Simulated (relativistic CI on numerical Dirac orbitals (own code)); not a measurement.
## Level scheme of Bk65+

These numbers are calculated, not measured: Dirac-Coulomb-Breit CI, orbitals from a KLI potential per configuration, QED by a radiative potential, unscaled Slater integrals (own radial code, finite nucleus).

Configuration list (outside the closed core [Ar] 3d10): 4s²4p², 4s²4p4d, 4s4p³, 4s²4d², 4p⁴, 4s²4p4f, 4s4p²4d, 4s²4f², 4s4p²4f, 4p²4d², 4s²4d4f, 4s4p4d², 4p³4d, 4p²4f², 4s4p4d4f, 4p³4f. Levels of other configurations are missing.

The lowest level is 4s²4p² ³P0, with 68 % of that term; Hund's rules for 4s²4p² give ³P with J = 0, in agreement.

```tsv
No.	Configuration	Term	J	E (eV)	%	Next component (%)	Lifetime (s)
1	4s²4p²	³P	0	0.00	68	32 ¹S	
2	4s²4p²	³P	1	410.48	100		2.47e-09
3	4s²4p²	¹D	2	416.69	65	34 ³P	2.04e-08
4	4s4p³	³P°	2	573.56	48	25 ⁵S°	1.57e-11
5	4s4p³	³D°	1	595.40	29	29 ¹P°	2.60e-13
6	4s²4p4d	³F°	2	647.29	75	20 ¹D°	2.07e-11
7	4s²4p4d	³D°	1	677.46	48	29 ¹P°	7.06e-14
8	4s²4p4d	³P°	2	745.76	47	34 ³D°	8.22e-13
9	4s²4p4d	³F°	3	747.35	49	29 ¹F°	1.08e-12
10	4s4p²4d	³D	1	812.17	46	36 ⁵F	7.02e-12
11	4s4p²4d	³D	2	818.30	30	16 ⁵F	7.06e-12
12	4s²4p²	³P	2	832.14	65	34 ¹D	3.42e-10
13	4s²4p²	¹S	0	845.84	67	32 ³P	5.39e-10
14	4s4p²4d	³D	3	906.63	37	18 ⁵D	1.04e-12
15	4s4p²4d	³F	2	918.95	26	25 ³D	9.63e-13
16	4s4p³	³D°	2	976.44	49	47 ⁵S°	6.02e-13
17	4s4p³	³D°	3	990.52	97	1 4s²4p4d ³F°	7.42e-13
18	4s4p³	³P°	0	998.84	95	5 4s²4p4d ³P°	3.49e-13
19	4s²4p4f	³G	3	999.16	73	19 ¹F	1.31e-12
20	4s²4p4f	³F	2	1008.89	46	31 ¹D	1.35e-12
21	4s4p³	³P°	1	1011.45	42	18 ³D°	2.07e-13
22	4s4p³	¹D°	2	1013.00	70	14 ³D°	1.46e-13
23	4s4p³	³S°	1	1015.80	36	25 ³D°	1.09e-13
24	4s²4p4f	³D	3	1030.80	52	30 ³F	1.80e-12
25	4s²4p4f	³G	4	1031.19	42	31 ¹G	2.37e-12
26	4s²4p4d	³D°	2	1083.35	48	20 ¹D°	7.88e-14
27	4s²4p4d	³F°	3	1085.14	49	37 ¹F°	1.20e-13
28	4s²4p4d	³P°	0	1085.97	94	5 4s4p³ ³P°	9.92e-14
29	4s²4p4d	³P°	1	1086.11	53	36 ³D°	9.33e-14
30	4s²4p4d	³F°	4	1149.81	99		1.26e-09
31	4s²4p4d	³P°	2	1158.52	44	42 ¹D°	1.36e-12
32	4s4p²4f	³F°	2	1166.12	45	33 ⁵G°	9.39e-13
33	4s4p²4f	³F°	3	1168.10	29	14 ³G°	1.16e-12
34	4p⁴	³P	2	1174.05	58	28 ¹D	1.81e-13
35	4s²4p4d	³D°	3	1176.33	63	33 ¹F°	4.57e-13
36	4s²4p4d	¹P°	1	1181.21	62	25 ³P°	6.93e-13
37	4p⁴	¹S	0	1186.43	54	29 ³P	1.87e-13
38	4s4p²4f	³F°	4	1194.26	39	18 ⁵D°	2.05e-12
39	4s4p²4f	³G°	3	1199.99	25	25 ³F°	1.80e-12
40	4s4p²4d	⁵D	1	1208.12	50	23 ⁵F	4.67e-12
41	4s4p²4d	⁵D	0	1208.20	79	14 ³P	1.34e-12
42	4s4p²4d	⁵F	2	1209.20	43	22 ³F	7.66e-13
43	4s4p²4d	⁵F	3	1213.39	42	36 ³F	3.32e-12
44	4s4p²4d	³G	4	1226.33	32	28 ³F	1.05e-11
45	4s4p²4d	³F	2	1237.41	62	12 ³P	1.91e-13
46	4s4p²4d	³D	3	1242.37	28	21 ¹F	1.12e-13
47	4s4p²4d	³P	1	1243.56	20	19 ³D	1.11e-13
48	4s4p²4d	³D	2	1245.49	31	21 ³P	8.79e-14
49	4s4p²4d	³D	1	1247.11	38	20 ⁵P	1.15e-13
50	4s4p²4d	³G	3	1247.46	34	24 ³F	1.20e-13
51	4s4p²4d	³D	1	1266.97	41	23 ³P	5.93e-14
52	4s4p²4d	³F	2	1270.34	32	23 ¹D	5.92e-14
53	4s4p²4d	³P	0	1271.13	70	14 ¹S	6.78e-14
54	4s4p²4d	⁵D	4	1288.69	47	34 ⁵F	2.79e-11
55	4s4p²4d	³G	5	1304.72	62	37 ⁵F	2.77e-11
56	4s4p²4d	³P	2	1305.73	35	17 ⁵P	5.93e-13
57	4s4p²4d	³F	3	1314.21	42	21 ⁵P	6.39e-13
58	4s4p²4d	³D	3	1320.89	62	12 ¹F	4.47e-13
59	4s4p²4d	³P	1	1321.95	36	31 ³D	6.61e-13
60	4s4p²4d	¹G	4	1324.26	39	39 ³F	6.80e-13
61	4s4p²4d	¹D	2	1325.10	29	21 ³P	3.81e-13
62	4s4p²4d	³D	3	1331.48	42	27 ³F	1.48e-13
63	4s4p²4d	³F	4	1334.08	57	27 ³G	2.24e-13
64	4s²4d²	³F	2	1335.18	61	18 ¹D	4.80e-14
65	4s4p²4d	³D	1	1335.48	39	30 ¹P	3.07e-13
66	4s4p²4d	³S	1	1344.79	29	26 ³P	2.81e-13
67	4s4p²4d	³P	0	1345.27	51	34 ¹S	3.34e-13
68	4s4p²4d	³D	2	1346.81	41	25 ¹D	1.75e-13
69	4s²4d²	³P	0	1348.80	57	25 ¹S	4.73e-14
70	4s4p²4d	¹F	3	1348.84	44	31 ³F	1.62e-13
```

Energies count from the lowest computed level; ° marks odd parity; lifetimes are radiative, by E1, M1, E2, M2 decay to levels of this space only.

The mean weight of the leading LS term, summed over parents, in these 70 levels is 51 %, and that of the leading jj configuration (from the same eigenvectors) 96 %, so jj coupling describes them better and the LS labels are nominal.

At this charge energies of transitions that change n are usually good to better than 1 %, and those within a shell (Δn = 0) to a few per cent.

LS names give the leading component of a level, which can be under half, so a name can repeat, a term be missing and a line seem to break the LS rules.

Cost: the calculation behind this took 1.6 s of wall time on one thread (processor not recorded).
